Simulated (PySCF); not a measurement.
Results of a calculation; reference values are marked as such.
SiGe2H7O

SiGe2H7O is a small molecule (built as: Ge site whose three back bonds go to SiH3, OGeH3, H), neutral, doublet. The structure, one conformer, was relaxed in the gas phase by PBE0-D3(BJ)/def2-SVP. No frequency run checks that it is a minimum.

SMILES: [SiH3][GeH][O][GeH3]

Coordinates in Å:
```
Ge1     0.302   -1.054   -0.237
Si2    -2.037   -1.567   -0.127
O3      0.462    0.530    0.573
Ge4     1.753    1.753    0.464
H5      0.847   -0.882   -1.693
H6     -2.252   -2.927   -0.708
H7     -2.862   -0.573   -0.883
H8     -2.456   -1.570    1.306
H9      2.170    1.913   -1.014
H10     2.955    1.295    1.313
H11     1.150    3.053    1.017
```

EPR values by unrestricted B3LYP, IGLO-III on O Si, def2-TZVP-core on Ge, pcH-1 on H (-core: s and p functions uncontracted, three tight s functions added).

**Question.** Predict g and the largest hyperfine couplings. Where does the spin sit?

**Answer.** g = 1.9954, 2.0020, 2.0202. The spin sits on Ge1 (74 %, bonded to 1 O + 1 Si + 1 H) by Mulliken populations.
```csv
atom,isotope,isotropic (MHz),"dipolar, principal values (MHz)"
Ge1,73Ge,-204.3,"-56.7, 28.0, 28.7"
Si2,29Si,-102.6,"-26.3, 11.6, 14.6"
H5,1H,96.9,"-6.8, 1.7, 5.1"
H7,1H,65.7,"-2.9, 0.2, 2.7"
O3,17O,-17.0,"-38.6, 18.7, 20.0"
H8,1H,-7.5,"-2.6, -1.1, 3.7"
```

**Question.** How do the isotropic couplings move with BHandHLYP?

**Answer.** Ge1 -204.3 to -222.4 MHz, Si2 -102.6 to -102.0 MHz, H5 96.9 to 96.8 MHz, H7 65.7 to 64.3 MHz.

Hyperfine couplings lack scalar relativity, which matters from Cu on.

Time and hardware: of two timed runs behind this (inputs of 11 atoms), the shorter needed 5.2 min of wall time and the longer 5.3 min, on one thread of Arm Neoverse V1. The hosts were shared with other jobs, which can slow a run.
